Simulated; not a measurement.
CHF2, charge +1, singlet, at a GFN2-xTB geometry (a state made from the parent by changing its charge); CASSCF(4,6)/STO-3G.

Here is a job for the program.
Input:
```yaml
crystal:
  periodic: [false, false, false]
  atoms:
    - {symbol: F, position_ang: [-1.05892670, -0.21216398, 0.00558736]}
    - {symbol: C, position_ang: [0.00489884, 0.41835995, 0.00415199]}
    - {symbol: F, position_ang: [1.05367012, -0.23674659, -0.01004255]}
    - {symbol: H, position_ang: [0.01791615, 1.53003546, 0.01518476]}
basis:
  gaussian:
    orbitals: STO-3G
hamiltonian:
  xc: hf
total_charge: 1
magnetization: {spin_polarized: false}
correlation: {active_space: {window: {electrons: 4, orbitals: 6}}}
```

Q: Write the output that the program gives for this input, abridged.

A: 
```
Functional definition: HF
227 factors; integrals over basis functions are off by at most 2.6e-5 eV
mean field evaluation 1: about -6356.2199 eV, gradient 3.6e1 eV
mean field evaluation 2: about -6356.3022 eV, gradient 3.7e1 eV
mean field evaluation 4: about -6360.6655 eV, gradient 1.5e0 eV
mean field evaluation 8: about -6360.6732 eV, gradient 4.5e-4 eV
mean field -6360.67318321 eV, -233.7504280639 hartree, gradient 2.2e-6 eV, S^2 0.000000; 0 other end points of the search recorded, 0 dependent functions left out
reference -6360.67318321 eV, -233.7504280639 hartree; 12, 12 occupied and 4, 4 virtual orbitals, 227 factors
state -6362.11957528 eV, -233.8035819918 hartree
Total energy: -6362.11957528 eV, -233.8035819918 hartree
```
